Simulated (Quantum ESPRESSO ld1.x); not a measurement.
Q: The mean radii <r> (bohr) of the occupied orbitals of an atom or ion are listed with their occupations. Calculated with ld1.x of Quantum ESPRESSO 7.5: scalar-relativistic Kohn-Sham, LDA (Slater exchange, VWN5 correlation), spin-unpolarised, spherical densities, point nucleus.

| orbital | occ. | <r> |
|---|---|---|
| 1s | 2 | 0.01504 |
| 2s | 2 | 0.06325 |
| 2p | 6 | 0.05801 |
| 3s | 2 | 0.1632 |
| 3p | 6 | 0.1660 |
| 3d | 10 | 0.1506 |
| 4s | 2 | 0.3568 |
| 4p | 6 | 0.3819 |
| 4d | 10 | 0.3990 |
| 4f | 14 | 0.4072 |
| 5s | 2 | 0.7681 |
| 5p | 6 | 0.8704 |
| 5d | 10 | 1.077 |
| 6s | 2 | 1.858 |
| 6p | 6 | 2.476 |

Name the element and its charge.

A: Z = 86, radon, charge 0: Rn in [Rn]. The 1s radius gives Z: for a bare nucleus <r> = (2 gamma + 1)/(2Z) with gamma = sqrt(1 - (Z/c)^2), 0.01487 bohr for Z = 86, and screening makes it slightly larger (0.01504 here). The occupations add up to 86, and the charge is Z minus that.

Cost: the calculation behind this took 1.1 s on one thread (processor not recorded).
